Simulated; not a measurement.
Reactions of C2H3Cl3SSi (`C=CS[Si](Cl)(Cl)Cl`).

Isolated molecules relaxed with PBE0-D4/def2-TZVP; ΔE leaves out vibrations. CBS: MP2 limit from def2 TZ/QZ plus the TZ coupled-cluster correction, frozen cores. This one scheme is used for every species. DFT in def2-TZVPP. Scalar relativity is left out up to krypton. One conformer a species, not always the lowest.

```
                                                                        reaction  ωB97X-V (kJ/mol)  r2SCAN-D4 (kJ/mol)  ωB97M-V (kJ/mol)  CCSD/CBS(def2) (kJ/mol)
                            `C=CS[Si](Cl)(Cl)Cl` + H₂ → `Cl[SiH](Cl)Cl` + `C=CS`                30                  39                34                       27
`C=CS[Si](Cl)(Cl)Cl` + `[CH3][Zn][NH2]` → `C=C[NH][Zn][CH3]` + `S[Si](Cl)(Cl)Cl`               -19                 -17               -16                      -14
               `C=CS[Si](Cl)(Cl)Cl` + `CC(C)N` → `CC(C)N[Si](Cl)(Cl)Cl` + `C=CS`               -26                 -21               -25                      -25
                     `C=CS[Si](Cl)(Cl)Cl` + CH₃NH₂ → `C=CNC` + `S[Si](Cl)(Cl)Cl`               -18                 -18               -17                      -13
```

(1) Give the CCSD(T)/CBS values in the same order. (An estimate is asked.)

Largest T1 diagnostic: 0.014, for `C=C[NH][Zn][CH3]`.

Results:

(1) The program gave: 36, -10, -22, -10 kJ/mol.

Wall times of runs on species here: PBE0-D4/def2-TZVP vibrational analysis (10 runs), 0.15 s to 3 min each. They ran on 2 to 4 threads of various AMD EPYC, Arm Neoverse and Intel Xeon processors (where recorded), plus one NVIDIA H100 GPU for one of the runs. Some shared hosts and GPUs; development build.
